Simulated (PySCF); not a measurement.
An unknown gives this computed stick spectrum. Theory: TDDFT B3LYP/def2-SVPD, vertical, gas phase, core orbitals frozen in the response in PySCF. Geometries: GFN2-xTB, one conformer each.

```tsv
state	E (eV)	f
S1	7.09	0.0007
S2	7.22	0.051
S3	7.30	0.0050
S4	7.71	0.039
S5	7.89	0.0042
S6	7.98	0.015
S7	8.18	0.0092
S8	8.19	0.0033
```

Triplets computed (Tamm–Dancoff): 5.98, 6.44, 6.46 eV.

Orbital energies (eV): HOMO-3 -9.93, HOMO-2 -9.80, HOMO-1 -9.43, HOMO -8.84, LUMO -0.70, LUMO+1 -0.42, LUMO+2 0.31.

Task: Which structure fits? All have the formula C3H7NSi.
A. `CC[SiH2]C#N`
B. `C1C[SiH]1N=C`
C. `[SiH3]NC1C=C1`

Result: A. Its S1, at 7.09 eV, is the highest among the candidates; the nearest of the others has S1 at 4.58 eV. S1 is HOMO→LUMO+1 (50%), HOMO-1→LUMO (29%). Löwdin shares by element: HOMO carbon 41% or more, silicon 18%, nitrogen 10% (atoms not listed hold the other 31%); LUMO carbon 31% or more, silicon 24%, nitrogen 22% (atoms not listed hold the other 24%). At the same level the other candidates give, for their lowest levels:
- `[SiH3]NC1C=C1`: 4.58 eV (f 0.013); 5.40 eV (f 0.004); 6.18 eV (f 0.009); 6.35 eV (f 0.020); 6.43 eV (f 0.023); T1 4.23 eV; HOMO -6.13, LUMO -0.40 eV
- `C=N[SiH]1CC1`: 4.10 eV (f 0.001); 4.60 eV (f 0.238); 5.57 eV (f 0.007); 6.11 eV (f 0.005); 6.13 eV (f 0.175); T1 3.43 eV; HOMO -6.23, LUMO -1.27 eV

Conformer computed: `[CH3:1][CH2:2][SiH2:3][C:4]#[N:5]`: C1–C2–Si3–C4 58°.

Time and hardware: 3 timed runs behind this (TDDFT B3LYP/def2-SVPD; inputs of 12 atoms) took 16 to 30 s of wall time each, on one thread of Arm Neoverse N1 or Arm Neoverse V2. The hosts were shared with other jobs, which can slow a run.
